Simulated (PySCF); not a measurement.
The PySCF input:
```python
from pyscf import gto, scf

mol = gto.Mole()
mol.atom = '''
    F    -0.084173    2.249266    0.446934
    C     0.065248    1.024204    0.185780
    C     1.161509    0.211998   -0.158076
    F     2.409109    0.439709   -0.327868
    C     0.366191   -0.945458   -0.244497
    F     0.589073   -2.157112   -0.515649
    C    -0.933754   -0.170428    0.127079
    F    -1.498155   -0.506632    1.271355
    F    -1.855318   -0.105442   -0.814963
'''
mol.basis = '6-31g**'
mol.charge = 1
mol.spin = 2
mol.verbose = 5
mol.build()

mf = scf.ROHF(mol)
mf = mf.density_fit(auxbasis='def2-universal-jkfit')
mf.kernel()
```

What is the computed number of basis functions (DF-HF/6-31G** (PySCF))?

126

Give the total energy at the level DF-HF/6-31G**.

-648.0340 Eh

Give the Mulliken (on the basis functions themselves) charges in atom order at the level DF-HF/6-31G**.

F1 -0.24, C2 0.47, C3 0.55, F4 -0.27, C5 0.47, F6 -0.24, C7 0.83, F8 -0.28, F9 -0.28

Give the nuclear repulsion energy at the level DF-HF/6-31G**.

469.5978 Eh

These values belong to the state on which the SCF converged, which isn't shown to be the lowest.
